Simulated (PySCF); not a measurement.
Job file and geometry (Å, from PBE0-D3(BJ)/def2-SVP) of an NMR shielding run on SMILES S=C=[N][Zr]([Cl])([Cl])[Cl], CCl₃NSZr, GIAO B3LYP/pcSseg-1 Zr:def2-TZVP NMR shielding, core potentials past Kr, else non-relativistic, gas phase (PySCF 2.14.0, density-fitted response routines); density fitting, a coarse starting grid and PySCF grid level 2 are the driver's defaults:

```
$ OMP_NUM_THREADS=1 python probes_run.py task.json out

{"job": {"kind": "nmr", "xc": "B3LYP", "basis": {"default": "pcSseg-1", "Zr": "def2-TZVP"}, "pop": false}, "charge": 0, "multiplicity": 1}
Zr     0.160659    -0.090045    -1.104655
N     -0.138969    -0.008409     0.886602
C     -0.273592     0.091047     2.083963
S     -0.442421     0.220484     3.634009
Cl     2.455072    -0.082646    -1.515255
Cl    -0.834501     1.772633    -2.074040
Cl    -0.834388    -2.005064    -1.979174
```

Task: What does the program print?

Result: 
```
coarse grid: 43776 points
cycle   1  E = -1915.3166140422  dE = -1.103e+00  |g| = 3.624e+00  |ddm| = 5.200e+00
cycle   2  E = -1809.7515978031  dE =  1.056e+02  |g| = 1.499e+01  |ddm| = 2.752e+01
cycle   3  E = -1915.2653395318  dE = -1.055e+02  |g| = 3.631e+00  |ddm| = 2.625e+01
cycle   4  E = -1918.3818716985  dE = -3.117e+00  |g| = 1.742e+00  |ddm| = 5.052e+00
cycle   5  E = -1918.8377818095  dE = -4.559e-01  |g| = 8.836e-01  |ddm| = 1.607e+00
cycle   6  E = -1918.9751085829  dE = -1.373e-01  |g| = 3.832e-01  |ddm| = 7.973e-01
cycle   7  E = -1919.0114539490  dE = -3.635e-02  |g| = 1.330e-01  |ddm| = 4.499e-01
cycle   8  E = -1919.0153627357  dE = -3.909e-03  |g| = 5.586e-02  |ddm| = 1.651e-01
cycle   9  E = -1919.0161963507  dE = -8.336e-04  |g| = 1.244e-02  |ddm| = 5.819e-02
cycle  10  E = -1919.0162411862  dE = -4.484e-05  |g| = 1.683e-03  |ddm| = 1.199e-02
cycle  11  E = -1919.0162418607  dE = -6.745e-07  |g| = 5.144e-04  |ddm| = 1.658e-03
final grid: 83592 points
cycle  12  E = -1919.0162315276  dE = -2.900e-08  |g| = 7.166e-04  |ddm| = 1.417e-03
cycle  13  E = -1919.0162311123  dE =  4.153e-07  |g| = 1.410e-03  |ddm| = 1.719e-03
cycle  14  E = -1919.0162316462  dE = -5.340e-07  |g| = 2.054e-04  |ddm| = 1.277e-03
cycle  15  E = -1919.0162316564  dE = -1.022e-08  |g| = 7.136e-05  |ddm| = 2.004e-04
cycle  16  E = -1919.0162316576  dE = -1.217e-09  |g| = 1.084e-05  |ddm| = 6.013e-05
cycle  17  E = -1919.0162316577  dE = -2.365e-11  |g| = 4.695e-06  |ddm| = 1.392e-05
converged SCF energy = -1919.0162316577

GIAO shielding tensors (ppm)
atom      isotropic    diamagn.    paramagn.     s11        s22        s33       span
  0 Zr         nan         nan         nan        nan        nan        nan        nan
  1 N       15.121     331.121    -316.001   -136.398   -135.039    316.800    453.197
  2 C       26.354     265.882    -239.528    -99.704    -99.521    278.287    377.991
  3 S      697.162    1056.249    -359.086    572.900    573.810    944.777    371.877
  4 Cl     332.997    1149.223    -816.226     10.372     18.295    970.325    959.953
  5 Cl     326.278    1149.250    -822.971     -2.611     14.810    966.635    969.246
  6 Cl     330.009    1149.175    -819.166      4.669     19.111    966.247    961.578
```

Task: Turn these shieldings into chemical shifts. Referencing at the same level of theory: 15N (σref 263.54) against NH3; 13C (σref 179.24) vs TMS; 33S (σref 485.41) vs CS2; 35Cl (σref 930.46) against HCl.

Result: Averaging equivalent atoms: N 1: 248.4; C 2: 152.9; S 3: -212; Cl 4/5/6: 601 ppm. No reference was computed at this level for Zr. Experimental scales use liquid or dissolved standards, which lie at an offset from isolated NH3 (liquid NH3: subtract about 20 ppm). Unscaled 15N shifts of sp2 nitrogen come out 20 to 40 ppm too high even then.

Zr is described by an effective core potential, so it has no shielding of its own here; spin–orbit effects on the atoms bonded to it, which can be large, are absent, and the values of these neighbours are rough.

Size and cost of the density-fitted run: 170 basis functions, 23 s wall time on 1 thread of an AMD EPYC 7B13, shared host; peak memory 1.1 GiB.
